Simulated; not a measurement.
Input (CCSD(T)/def2-SVPD):

Input:
```yaml
crystal:
  periodic: [false, false, false]
  atoms:
    - {symbol: Si, position_ang: [-1.75970509, 0.01797307, -0.00365181]}
    - {symbol: I, position_ang: [0.55884607, -0.00570788, 0.00115974]}
    - {symbol: H, position_ang: [-2.47847676, 1.29880875, -0.00643869]}
    - {symbol: H, position_ang: [-2.50449345, -1.24791426, -0.00390218]}
basis:
  gaussian:
    orbitals: def2-SVPD
total_charge: 1
magnetization: {spin_polarized: false}
correlation: {method: ccsd_t, electrons: outside_noble_gas}
output: {forces: true}
```

Output:

```
Functional definition: HF
integrals: 0.06 GiB planned
830 factors; integrals over basis functions are off by at most 1.1e-3 eV
mean field: 0.22 GiB planned
mean field evaluation 1: about -15955.2350 eV, gradient 1.6e1 eV
mean field evaluation 2: about -15955.2607 eV, gradient 1.6e1 eV
mean field evaluation 4: about -15956.3093 eV, gradient 1.4e0 eV
mean field evaluation 8: about -15956.3222 eV, gradient 1.6e-3 eV
mean field evaluation 16: about -15956.3080 eV, gradient 1.6e0 eV
mean field -15956.32223697 eV, -586.3840266249 hartree, gradient 1.6e-6 eV, S^2 0.000000; 0 other end points of the search recorded, 0 dependent functions left out
14 core orbitals not correlated
reference -15956.32223697 eV, -586.3840266249 hartree; 6, 6 occupied and 55, 55 virtual orbitals, 830 factors
densities: 0.21 GiB planned
second order -5.06102586 eV of doubles, -0.00000000 eV of singles
coupled cluster: 0.16 GiB planned
cycle   1  -5.57523927 eV  change   -5.1e-1 eV  update   8.0e-2
cycle   2  -5.78476893 eV  change   -2.1e-1 eV  update   2.7e-2
cycle   3  -5.83827368 eV  change   -5.4e-2 eV  update   1.8e-2
cycle   4  -5.83376158 eV  change    4.5e-3 eV  update   7.3e-3
cycle   5  -5.83282975 eV  change    9.3e-4 eV  update   2.4e-3
cycle   6  -5.83316573 eV  change   -3.4e-4 eV  update   6.6e-4
cycle   7  -5.83323149 eV  change   -6.6e-5 eV  update   1.9e-4
cycle   8  -5.83327161 eV  change   -4.0e-5 eV  update   5.1e-5
cycle   9  -5.83326416 eV  change    7.4e-6 eV  update   1.4e-5
cycle  10  -5.83326281 eV  change    1.3e-6 eV  update   4.5e-6
perturbative correction -0.19761568 eV, -0.0072622421 hartree
the calculation of the forces begins
Total energy: -15962.35311545 eV, -586.6056573214 hartree
Atom 0 at    -1.759705     0.017973    -0.003652 Å, force    -0.270474     0.002763    -0.000561 eV/Å
Atom 1 at     0.558846    -0.005708     0.001160 Å, force     0.315071    -0.003218     0.000654 eV/Å
Atom 2 at    -2.478477     1.298809    -0.006439 Å, force    -0.021613     0.067316    -0.000113 eV/Å
Atom 3 at    -2.504493    -1.247914    -0.003902 Å, force    -0.022984    -0.066861     0.000021 eV/Å
Dipole moment:    -1.012060     0.010337    -0.002100 e Å
```
